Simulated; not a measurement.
`CC1=CC(C)=[O+][B-](C)(O)O1` + `C[Si](C)(O)Cl` → `CC1=CC(C)=[O+][B-](O)(O)O1` + `C[Si](C)(C)Cl`  (redistribution)

Computed with an electronic-structure code on PBE0-D4/def2-TZVP structures; ΔE is electronic, products minus reactants. CCSD(T)/CBS is the MP2 limit (def2-TZVPP, def2-QZVPP) plus CCSD(T) − MP2 in def2-TZVPP, frozen cores. Functionals use def2-TZVPP. Each species was taken in one conformer, which may not be the lowest.

| level | ΔE (kcal/mol) | difference from CCSD(T)/CBS |
| --- | --- | --- |
| PBE0-D4 | -2.2 | -1.4 |
| r2SCANh-D4 | -1.8 | -1.0 |
| ωB97M-V | -1.3 | -0.5 |
| PBE | -2.4 | -1.6 |
| CAM-B3LYP | -1.5 | -0.7 |
| CCSD/def2-TZVPP | -1.2 | -0.4 |
| MP2/def2-QZVPP | -0.3 | 0.5 |
| SCS-MP2/def2-QZVPP | -0.3 | 0.5 |
| MP2/CBS(def2) | -0.2 | 0.6 |
| CCSD/CBS(def2) | -0.9 | -0.1 |
| CCSD(T)/CBS | -0.8 | 0 |

Largest T1 diagnostic among the species: 0.016.

In def2-TZVPP, CCSD(T) changes the Hartree–Fock value by +0.9 kcal/mol (the triples alone add +0.1 kcal/mol) and MP2 changes it by +1.5 kcal/mol. Leaving LDA and LC-ωPBE aside and taking each functional with its dispersion term where it has one, the values, not all of them listed here, spread over 1.1 kcal/mol, from HSE06-D4 to B2PLYP. At CCSD(T), def2-SVP lies −4.8 kcal/mol from the extrapolated value and def2-TZVPP −0.3 kcal/mol.

CCSD(T)/CBS has its own doubt, a few kJ/mol and more with outer-core shells, so smaller differences from it don't rank the levels.

Wall-clock times of runs on species here (12 to 21 atoms): PBE0-D4/def2-TZVPP single point (4 runs), 3.4 to 11 s each on 4 to 5 threads, plus one NVIDIA H100 GPU for 2 of the runs; PBE0-D4/def2-TZVP vibrational analysis (2 runs), 2.6 to 4.7 min each on 4 threads. They ran on various AMD EPYC and Arm Neoverse processors. The hosts and some GPUs were shared, so the times are rough. The program was a development build.
